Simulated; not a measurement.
Born–Oppenheimer molecular dynamics of BClFH4N (8 atoms, charge 0, multiplicity 1). It starts at the highest image of a converged band, a first-order saddle point between two minima.

Theory: RKS PBE0-D4/def2-SVP.

* ensemble: NVE (velocity Verlet)
* time step: 0.5 fs
* steps asked: 200
* starting velocities drawn for: 300 K
* seed: 11681

Frames 5 fs apart, positions in Å.

Velocities at 10 fs (Å/ps):

```
B 2.83 8.52 7.23
Cl -0.24 -0.04 -3.67
H -12.77 5.60 -8.35
F 0.94 -1.33 3.18
N -2.83 -2.51 0.24
H -6.63 11.00 -5.54
H 2.30 6.19 2.71
H 16.75 -52.74 -0.66
```

```xyz
8
Properties=species:S:1:pos:R:3 time_fs=10 energy_less_start_eV=-0.076 T=398
B 0.060 -0.370 -0.001
Cl -0.309 0.368 2.234
H 1.168 0.102 -0.320
F -1.122 -0.221 -0.615
N 0.155 -1.758 0.650
H -0.658 -2.307 0.373
H 0.999 -2.322 0.632
H -0.067 -1.305 1.596
8
Properties=species:S:1:pos:R:3 time_fs=15 energy_less_start_eV=-0.287 T=670
B 0.071 -0.319 0.048
Cl -0.309 0.369 2.212
H 1.048 0.145 -0.381
F -1.113 -0.226 -0.600
N 0.139 -1.778 0.649
H -0.687 -2.296 0.333
H 1.025 -2.291 0.614
H 0.015 -1.582 1.683
8
Properties=species:S:1:pos:R:3 time_fs=20 energy_less_start_eV=-0.521 T=971
B 0.050 -0.263 0.138
Cl -0.308 0.370 2.181
H 1.027 0.245 -0.467
F -1.098 -0.229 -0.584
N 0.128 -1.807 0.660
H -0.646 -2.348 0.268
H 1.012 -2.287 0.461
H 0.044 -1.812 1.677
8
Properties=species:S:1:pos:R:3 time_fs=25 energy_less_start_eV=-0.758 T=1278
B 0.011 -0.203 0.257
Cl -0.304 0.372 2.139
H 0.955 0.244 -0.359
F -1.082 -0.229 -0.566
N 0.133 -1.845 0.664
H -0.597 -2.383 0.183
H 0.971 -2.277 0.257
H 0.027 -1.972 1.691
8
Properties=species:S:1:pos:R:3 time_fs=30 energy_less_start_eV=-0.913 T=1475
B -0.047 -0.161 0.393
Cl -0.299 0.375 2.087
H 0.978 0.220 -0.103
F -1.071 -0.224 -0.544
N 0.145 -1.889 0.652
H -0.627 -2.327 0.142
H 0.988 -2.233 0.192
H 0.080 -2.114 1.627
8
Properties=species:S:1:pos:R:3 time_fs=35 energy_less_start_eV=-0.319 T=712
B -0.098 -0.157 0.501
Cl -0.298 0.383 2.041
H 1.067 0.224 0.156
F -1.062 -0.211 -0.512
N 0.156 -1.924 0.624
H -0.684 -2.248 0.141
H 1.048 -2.195 0.212
H 0.186 -2.297 1.605
8
Properties=species:S:1:pos:R:3 time_fs=40 energy_less_start_eV=-0.273 T=653
B -0.093 -0.203 0.510
Cl -0.309 0.403 2.024
H 0.997 0.173 0.281
F -1.052 -0.192 -0.469
N 0.167 -1.953 0.610
H -0.662 -2.267 0.107
H 1.041 -2.173 0.130
H 0.228 -2.410 1.489
8
Properties=species:S:1:pos:R:3 time_fs=45 energy_less_start_eV=-0.805 T=1337
B -0.045 -0.293 0.447
Cl -0.332 0.433 2.038
H 1.068 0.122 0.089
F -1.048 -0.170 -0.425
N 0.177 -1.972 0.591
H -0.591 -2.379 0.040
H 0.972 -2.159 -0.025
H 0.223 -2.510 1.497
8
Properties=species:S:1:pos:R:3 time_fs=50 energy_less_start_eV=-0.729 T=1240
B 0.043 -0.383 0.382
Cl -0.358 0.465 2.064
H 1.103 -0.007 -0.199
F -1.055 -0.149 -0.392
N 0.179 -1.997 0.560
H -0.566 -2.469 0.043
H 0.972 -2.178 -0.059
H 0.264 -2.468 1.428
8
Properties=species:S:1:pos:R:3 time_fs=55 energy_less_start_eV=-0.314 T=706
B 0.127 -0.434 0.329
Cl -0.381 0.492 2.086
H 1.062 -0.193 -0.348
F -1.065 -0.136 -0.365
N 0.180 -2.027 0.506
H -0.641 -2.498 0.098
H 1.054 -2.264 0.018
H 0.356 -2.383 1.488
8
Properties=species:S:1:pos:R:3 time_fs=60 energy_less_start_eV=-0.162 T=509
B 0.142 -0.444 0.288
Cl -0.394 0.509 2.100
H 1.195 -0.253 -0.390
F -1.063 -0.134 -0.341
N 0.195 -2.065 0.468
H -0.676 -2.491 0.167
H 1.042 -2.428 0.040
H 0.328 -2.194 1.452
8
Properties=species:S:1:pos:R:3 time_fs=65 energy_less_start_eV=-0.169 T=518
B 0.119 -0.420 0.249
Cl -0.397 0.517 2.104
H 1.222 -0.173 -0.221
F -1.049 -0.142 -0.323
N 0.213 -2.091 0.448
H -0.699 -2.516 0.213
H 0.956 -2.631 -0.021
H 0.237 -2.063 1.505
```

Of the whole run (100 fs, mean temperature of the second half 784 K): The conserved energy stayed within 0.15 meV per atom of its start (net change 0.12 meV per atom), so the integration is sound. The kinetic energy rose, since the run started high on the potential surface and went downhill. A run of 0.1 ps of so small a system gives no equilibrium averages. The orbitals stay closed-shell, which can raise the energy where a bond breaks towards radicals; this wasn't checked here.

Run time: 7.7 min on 1 thread of Arm Neoverse V2, with other jobs on the host, peak memory 0.15 GiB.
